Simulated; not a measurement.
Task: Predict a relaxed structure of Cu(CO)(NH2) (CH2CuNO), charge 0, singlet, at B3LYP-D4/def2-SVP.

Result: 
```xyz
6

Cu    0.2071   -0.2187    0.0452
C     1.6803   -1.1353    0.5368
O     2.6285   -1.6712    0.8677
N    -1.2597    0.6978   -0.4432
H    -1.9861    0.9729    0.2139
H    -1.2702    1.3545   -1.2204
```
Point group Cs (tolerance 0.1 Å). The metal has 2 neighbours: C 1.80 Å, N 1.80 Å. This is one stationary point.

The B3LYP-D4/def2-SVP relaxation behind this (6 atoms in its input) took 17 s of wall time on 4 threads of Arm Neoverse V2. The host was shared, and the program was a development build.
